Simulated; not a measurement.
A geometry optimisation was started from the structure below. VOCl3, start shape: tetrahedral.

```xyz
5

V      0.0000     0.0000     0.1220
O      0.0000     0.0000     2.1990
Cl     2.5334     0.0000    -0.7737
Cl    -1.2667     2.1940    -0.7737
Cl    -1.2667    -2.1940    -0.7737
```
Charge 0, spin multiplicity 1.

Task: Does this structure survive relaxation with PBE-D3(BJ)/def2-TZVP, restricted, and what comes out?

Result: After 9 energy evaluations the energy has fallen by 159.1 kcal/mol and the intended bonds are there, in a shape that is tetrahedral. The end point (C3v): minimum.

Final distances V1–O2 1.572 Å, V1–Cl3 2.147 Å, V1–Cl4 2.147 Å, V1–Cl5 2.147 Å; angles at V1 108, 108, 108, 111, 111, 111°.

Bonds are judged by distance (1.2 times the sum of covalent radii, 1.32 for bridging hydrogen, 1.5 where pieces are held stiffly; atoms across a flat four-ring of two O, N, S or halogen bridges, and doubly bridged s-block atoms, are not joined).
